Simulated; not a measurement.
A set of 12 reactions (redistribution), with CCSD(T)/CBS values in kJ/mol:

```tsv
reaction	ΔE
`[CH3][AlH][SiH2]S` + `CBS[SiH3]` → `[CH3][AlH][SiH2]S[SiH3]` + `CBS`	-30.1
`[CH3][GeH]([F])[SiH3]` + `CC(C)(C)[NH][InH2]` → `[CH3][GeH]([F])[NH]C(C)(C)C` + `[SiH3][InH2]`	-16.9
`CC(C)[O][Sn][OH]` + `F[Si]Br` → `[OH][Sn][Br]` + `CC(C)O[Si]F`	-105.1
`C[SiH]([GeH3])C#N` + `FB(S)Cl` → `F[B](Cl)[GeH3]` + `C[SiH](S)C#N`	30.3
`C[Si]N` + `CC(=N)BCl` → `C[Si]C` + `N=C(N)BCl`	102.5
`[CH3][SnH]([OH])[F]` + `CC(C)(C)[NH][Zr]([F])([F])[F]` → `[CH3][SnH]([F])[NH]C(C)(C)C` + `[OH][Zr]([F])([F])[F]`	-31.3
`[CH3][SnH]([OH])[F]` + `C[O][Ga]([SH])[O]C` → `C[O][SnH]([CH3])[OH]` + `C[O][Ga]([F])[SH]`	13.9
`[OH][Al-]1([OH])[O]C(C(F)(F)F)=CC(C(F)(F)F)=[O+]1` + `C=[CH][Al]([Cl])[Cl]` → `C=[CH][Al]([OH])[OH]` + `FC(F)(F)C1=CC(C(F)(F)F)=[O+][Al-]([Cl])([Cl])[O]1`	-3.0
`C[O][InH][Br]` + `OC[SiH2]O` → `[OH][InH][Br]` + `COC[SiH2]O`	-12.9
`[OH][Al-]1([OH])[O]C(C(F)(F)F)=CC(C(F)(F)F)=[O+]1` + `[OH][Al]([F])[Cl]` → `[OH][Al]([OH])[Cl]` + `[OH][Al-]1([F])[O]C(C(F)(F)F)=CC(C(F)(F)F)=[O+]1`	-13.3
`O[SiH2][AsH2]` + `CO[SiH2][SeH]` → `O[SiH2][SiH2][SeH]` + `CO[AsH2]`	145.4
`CS[SiH](O)F` + `[F][In]([SH])[O][SiH3]` → `CS[SiH](O)S` + `[F][In]([F])[O][SiH3]`	139.4
```

Computed with an electronic-structure code on PBE0-D4/def2-TZVP structures; ΔE is electronic, products minus reactants. CBS: MP2 limit from def2 TZ/QZ plus the TZ coupled-cluster correction, frozen cores. This one scheme is used for every species. DFT in def2-TZVPP. B3LYP here is the variant with VWN-RPA as its local correlation; programs differ in this. Elements past krypton have def2 core potentials. For As, Br, Ga, Ge, In, Se, Sn, Zr outer-core shells are correlated without core-valence functions, which leaves a few kJ/mol of doubt a bond. Scalar relativity is left out up to krypton. Each species was taken in one conformer, which may not be the lowest. Close contacts that the SMILES don't draw, and that count in the energies: H···Al 1.98 Å in `[CH3][AlH][SiH2]S[SiH3]`.

Question: Give the mean, mean absolute and largest difference (level minus CCSD(T)/CBS, kJ/mol) for: PBE-D4, r2SCAN-D4, B3LYP-D4, ωB97X-V, ωB97M-V, B2PLYP, r2SCAN, PBE0, SCS-MP2/def2-TZVPP, CCSD/def2-TZVPP, CCSD(T)/def2-TZVPP, MP2/def2-QZVPP, MP2/CBS(def2), CCSD/CBS(def2). (An estimate is asked.)

Answer: The calculation gave: 
| level | mean | mean absolute | largest |
| --- | --- | --- | --- |
| PBE-D4 | -2.8 | 7.4 | -23.1 |
| r2SCAN-D4 | -1.3 | 3.8 | -12.0 |
| B3LYP-D4 | -0.7 | 2.8 | -9.8 |
| ωB97X-V | -2.5 | 3.1 | -8.9 |
| ωB97M-V | -1.8 | 2.2 | -9.8 |
| B2PLYP | 0.6 | 2.8 | 7.6 |
| r2SCAN | -1.0 | 3.7 | -12.1 |
| PBE0 | -1.8 | 4.4 | -13.2 |
| SCS-MP2/def2-TZVPP | 0.1 | 2.3 | -5.3 |
| CCSD/def2-TZVPP | 0.0 | 3.0 | -8.9 |
| CCSD(T)/def2-TZVPP | -0.3 | 2.0 | -5.7 |
| MP2/def2-QZVPP | 0.2 | 1.3 | 7.1 |
| MP2/CBS(def2) | 0.3 | 1.4 | 8.7 |
| CCSD/CBS(def2) | 0.3 | 2.0 | 4.7 |

The largest T1 diagnostic in the set is 0.017, for `[OH][Zr]([F])([F])[F]` (customary mark 0.02).

CCSD(T)/CBS is a level of theory with its own doubt, and the functionals carry their triple-zeta basis error, so these figures describe this set and don't rank the functionals.

Wall-clock times of runs on species here (3 to 22 atoms): PBE-D4/def2-TZVPP single point (46 runs), 0.81 to 39 s each on 2 to 11 threads, plus one NVIDIA H100 GPU for 10 of the runs; B3LYP-D4/def2-TZVPP single point (46 runs), 1.2 to 14 s each on 2 to 11 threads, plus one NVIDIA H100 GPU for 10 of the runs; wB97X-V/def2-TZVPP single point (46 runs), 2.1 to 28 s each on 2 to 11 threads, plus one NVIDIA H100 GPU for 10 of the runs; wB97M-V/def2-TZVPP single point (46 runs), 3.2 to 29 s each on 2 to 11 threads, plus one NVIDIA H100 GPU for 10 of the runs; PBE0-D4/def2-TZVP relaxation (46 runs), 8 s to 3.3 min each on 2 to 11 threads, plus one NVIDIA H100 GPU for 11 of the runs; PBE0-D4/def2-TZVP vibrational analysis (29 runs), 11 s to 5.5 min each on 2 to 4 threads, plus one NVIDIA H100 GPU for one of the runs. They ran on various AMD EPYC, Arm Neoverse and Intel Xeon processors (where recorded). Some hosts and some GPUs were shared, and the program was a development build.
